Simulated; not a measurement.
`C#CBP`, charge 0, multiplicity 1.

(1) Give a relaxed structure at PBE0-D4/def2-TZVP. (An estimate is asked.)

Answers

(1) The calculation gave: 
Cartesian coordinates in Å:
```
C 2.138 -0.737 0.156
C 1.129 -0.070 0.160
B -0.133 0.745 0.146
P -1.814 -0.074 0.292
H 3.031 -1.318 0.155
H -0.081 1.937 0.183
H -1.676 -1.216 -0.527
H -2.594 0.733 -0.566
```

Wall-clock times of runs on this molecule (8 atoms): PBE0-D4/def2-TZVP relaxation, 21 s; PBE0-D4/def2-TZVP vibrational analysis, 94 s. They ran on 2 threads of Arm Neoverse V1. The hosts were shared, and the program was a development build.
